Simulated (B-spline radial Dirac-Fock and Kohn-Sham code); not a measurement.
**The Sg atom: differential elastic cross section for electrons at 3 keV**

Level of theory: relativistic (Dirac) partial waves in the static field of the Dirac-Fock atom with Furness-McCarthy exchange, without polarisation or absorption potentials; a radial B-spline solver.

Input file task.json (cfg lists n, l and occupation; rrms is the nuclear radius in fm):

```json
{"items": [{
  "Z": 106,
  "q": 0,
  "cfg": [[1, 0, 2], [2, 0, 2], [2, 1, 6], [3, 0, 2], [3, 1, 6], [3, 2, 10], [4, 0, 2], [4, 1, 6], [4, 2, 10], [4, 3, 14], [5, 0, 2], [5, 1, 6], [5, 2, 10], [5, 3, 14], [6, 0, 2], [6, 1, 6], [6, 2, 4], [7, 0, 2]],
  "A": 269,
  "rrms": 5.9666,
  "do": "elastic",
  "energies": [[3000, 0]],
  "theta": [0, 1, 2, 3, 5, 7, 10, 15, 20, 25, 30, 40, 50, 60, 70, 80, 90, 100, 110, 120, 130, 140, 150, 160, 170, 180]
}]}
```

Launch: `python xray2_run.py task.json out`

```
θ (°)  dσ/dΩ (Å²/sr)  Sherman function
    0           82.4             0.000
    1           75.2             0.000
    2           58.2             0.000
    3           40.1             0.000
    5           16.8            -0.001
    7           7.47            -0.001
   10           2.75            -0.002
   15          0.838             0.004
   20          0.392             0.018
   25          0.223             0.026
   30          0.139             0.012
   40         0.0629            -0.082
   50         0.0387            -0.077
   60         0.0289             0.106
   70         0.0193             0.261
   80        0.00975             0.165
   90        0.00664            -0.426
  100         0.0127            -0.310
  110         0.0207            -0.059
  120         0.0195             0.114
  130        0.00785             0.372
  140       0.000839            -0.150
  150         0.0185            -0.253
  160         0.0643            -0.111
  170          0.115            -0.046
  180          0.137             0.000
```

**Question.** What integrated cross sections go with this distribution?

**Answer.** The total elastic cross section is 2.04 Å², the first transport cross section 0.291 Å² and the second, weighted with (3/2) sin²θ, 0.305 Å². The mean deflection is ⟨1 − cos θ⟩ = 0.143, and 6.0 % of the collisions scatter beyond 90°.

On this grid of angles the cross section has minima near 90°, 140°.

Phase shifts modulo π (rad) for κ = −1 to −5: 1.494, -0.829, 0.433, -1.273, 0.472.

Values without a named source are computed, but for edge energies of neutral atoms, which are taken from tables.
